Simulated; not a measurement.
Program: an electronic-structure code. Geometries: PBE0-D4/def2-TZVP. ΔE: electronic, gas phase. CCSD(T)/CBS adds triple-zeta CCSD(T) − MP2 to the extrapolated MP2 energy (def2 sets, frozen cores). DFT in def2-TZVPP. B3LYP here is the variant with VWN-RPA as its local correlation; programs differ in this. Each species was taken in one conformer, which may not be the lowest.

`COC[SiH2]O` + `CN[SiH2]F` → `CN([SiH2]O)[SiH2]F` + `COC`  (ligand exchange at the Si–C bond)

`COC[SiH2]O`:

Z-matrix (Å, degrees):
```
C
O 1 1.404
H 1 1.090 2 107.4
H 1 1.099 2 112.2 3 119.6
H 1 1.098 2 111.2 3 -119.2
C 2 1.422 1 112.8 3 -180.0
Si 6 1.898 2 110.5 1 79.6
H 6 1.100 2 110.9 1 -47.0
H 6 1.094 2 106.1 1 -162.8
O 7 1.647 6 106.1 2 37.6
H 7 1.486 6 110.4 2 156.4
H 7 1.490 6 112.1 2 -83.1
H 10 0.962 7 112.9 6 -17.2
```

`CN[SiH2]F`:

Z-matrix (Å, degrees):
```
C
N 1 1.449
H 1 1.096 2 112.9
H 1 1.094 2 111.2 3 122.0
H 1 1.092 2 109.4 3 -119.7
Si 2 1.693 1 125.5 3 98.3
H 2 1.007 1 113.9 3 -65.7
F 6 1.606 2 114.8 1 -76.1
H 6 1.481 2 108.5 1 41.1
H 6 1.480 2 108.0 1 165.7
```

`CN([SiH2]O)[SiH2]F`:

Cartesian coordinates in Å:
```
C -1.225 0.991 0.198
N -0.274 -0.085 -0.102
Si 1.143 0.358 -0.985
O 2.105 1.432 -0.194
Si -0.553 -1.625 0.580
F -0.172 -1.673 2.139
H -1.329 1.661 -0.661
H -0.909 1.591 1.056
H -2.215 0.581 0.417
H 0.744 1.090 -2.208
H 1.860 -0.908 -1.275
H 2.528 1.141 0.616
H -2.001 -1.930 0.518
H 0.296 -2.625 -0.099
```

`COC`:

```xyz
9

C     0.303    0.276    1.086
O    -0.553    0.618    0.034
C    -0.368   -0.204   -1.082
H     0.136   -0.756    1.425
H     0.100    0.956    1.914
H     1.359    0.376    0.796
H    -0.568   -1.259   -0.845
H    -1.066    0.122   -1.854
H     0.657   -0.129   -1.474
```

CCSD(T)/CBS gives -21.6 kcal/mol.

Q: Another level gave -22.7 kcal/mol. Which?
A. BHLYP/def2-TZVPP
B. B3LYP/def2-TZVPP
C. PBE-D4/def2-TZVPP
D. SCS-MP2/def2-TZVPP

A: D. SCS-MP2/def2-TZVPP -22.7, B3LYP -20.1, BHLYP -21.4, PBE-D4 -19.1 kcal/mol.

Largest T1 diagnostic among the species: 0.012.

The D4 term adds −0.9 kcal/mol with B3LYP and −0.5 kcal/mol with PBE0; it sums over pairs of atoms, weighted by their polarisabilities, and B3LYP, whose exchange is more repulsive, gets the larger term. From PBE to PBE0 (25 % exact exchange), in def2-TZVPP and without D4, ΔE moves by −1.1 kcal/mol. Leaving LDA and LC-ωPBE aside and taking each functional with its dispersion term where it has one, the values, not all of them listed here, spread over 3.3 kcal/mol, from BHLYP-D4 to PBE-D4.

CCSD(T)/CBS has its own doubt, a few kJ/mol and more with outer-core shells, so smaller differences from it don't rank the levels.

Wall-clock times of runs on species here (9 to 14 atoms): LC-wPBE/def2-TZVPP single point (3 runs), 1.1 to 4 s each on 2 to 4 threads, plus one NVIDIA H100 GPU for one of the runs; PBE0-D4/def2-TZVPP single point (4 runs), 1.1 to 6.5 s each on 2 to 4 threads, plus one NVIDIA H100 GPU for one of the runs; PBE0-D4/def2-TZVP relaxation (4 runs), 6 to 44 s each on 2 to 4 threads, plus one NVIDIA H100 GPU for one of the runs; PBE0-D4/def2-TZVP vibrational analysis (4 runs), 36 s to 3.2 min each on 2 to 4 threads, plus one NVIDIA H100 GPU for one of the runs. They ran on various AMD EPYC and Arm Neoverse processors (where recorded). Some hosts and some GPUs were shared with other jobs. The program was a development build.
